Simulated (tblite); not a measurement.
Parent: `[CH3:1][SiH2:2][CH2:3][C@H:4]([SiH3:5])[C:6]([CH3:7])=[O:8]` with C1–Si2–C3–C4 -175°, Si2–C3–C4–Si5 -174°, C3–C4–C6–C7 -149°, C5H14OSi2.

Structures optimised with GFN2-xTB, isolated species. One conformer each, not checked by frequencies here.

| coordinate of the parent | value |
| --- | --- |
| C1–Si2 | 1.895 Å |
| Si2–C3 | 1.905 Å |
| C3–C4 | 1.528 Å |
| C4–Si5 | 1.922 Å |
| C4–C6 | 1.491 Å |
| C6–C7 | 1.511 Å |
| C6=O8 | 1.210 Å |
| C1–Si2–C3 | 109.1° |
| Si2–C3–C4 | 111.8° |
| C3–C4–Si5 | 109.9° |
| C3–C4–C6 | 111.7° |
| Si5–C4–C6 | 106.4° |
| C4–C6–C7 | 115.1° |
| C4–C6–O8 | 122.8° |
| C7–C6–O8 | 122.0° |

**Question.** How does the shared frame change in `[CH3:1][C:2](=[O:3])[C@H:4]([SiH3:5])[CH2:6][SiH2:7][SiH3:8]` with C1–C2–C4–Si5 -90°, C2–C4–C6–Si7 -68°, C4–C6–Si7–Si8 172°, C4H14OSi3? Atoms pair as Si2 = Si7, C3 = C6, C4 = C4, Si5 = Si5, C6 = C2, C7 = C1, O8 = O3 (parent first).

**Answer.** 
```csv
parent,relative,value in the relative,change
Si2–C3,Si7–C6,1.909 Å,+0.004
C3–C4,C6–C4,1.528 Å,0.000
C4–Si5,C4–Si5,1.923 Å,+0.001
C4–C6,C4–C2,1.492 Å,+0.001
C6–C7,C2–C1,1.511 Å,0.000
C6=O8,C2=O3,1.211 Å,+0.001
Si2–C3–C4,Si7–C6–C4,112.0°,+0.2
C3–C4–Si5,C6–C4–Si5,109.9°,0.0
C3–C4–C6,C6–C4–C2,111.6°,-0.1
Si5–C4–C6,Si5–C4–C2,106.4°,0.0
C4–C6–C7,C4–C2–C1,115.2°,+0.1
C4–C6–O8,C4–C2–O3,122.7°,-0.1
C7–C6–O8,C1–C2–O3,122.1°,+0.1
```

Of the parent's bonds, Si2–C3 changes most (+0.004 Å). Bonds of the relative outside the shared frame: Si7–Si8 2.307 Å. Point group C1 → C1.

**Question.** How does the shared frame change in `[CH3:1][CH2:2][CH2:3][C@H:4]([SiH3:5])[C:6]([CH3:7])=[O:8]` with C1–C2–C3–C4 180°, C2–C3–C4–Si5 -173°, C3–C4–C6–C7 -144°, C6H14OSi? Atoms pair as C3 = C3, C4 = C4, Si5 = Si5, C6 = C6, C7 = C7, O8 = O8 (parent first).

**Answer.** 
| parent | relative | value in the relative | change |
| --- | --- | --- | --- |
| C3–C4 | C3–C4 | 1.529 Å | +0.001 |
| C4–Si5 | C4–Si5 | 1.922 Å | 0.000 |
| C4–C6 | C4–C6 | 1.496 Å | +0.005 |
| C6–C7 | C6–C7 | 1.511 Å | 0.000 |
| C6=O8 | C6=O8 | 1.209 Å | -0.001 |
| C3–C4–Si5 | C3–C4–Si5 | 110.6° | +0.7 |
| C3–C4–C6 | C3–C4–C6 | 111.6° | -0.1 |
| Si5–C4–C6 | Si5–C4–C6 | 106.1° | -0.3 |
| C4–C6–C7 | C4–C6–C7 | 115.0° | -0.1 |
| C4–C6–O8 | C4–C6–O8 | 122.9° | +0.1 |
| C7–C6–O8 | C7–C6–O8 | 122.1° | +0.1 |

Of the parent's bonds, C4–C6 changes most (+0.005 Å). Bonds of the relative outside the shared frame: C1–C2 1.523, C2–C3 1.528 Å. Point group C1 → C1.

The numbers are calculated, not measured.

Timing: 3 timed runs behind this (GFN2-xTB geometry optimisation; inputs of 22 atoms) took 1.2 to 1.5 s of wall time each, on one thread of Arm Neoverse N1. The hosts were shared with other jobs, which can slow a run.
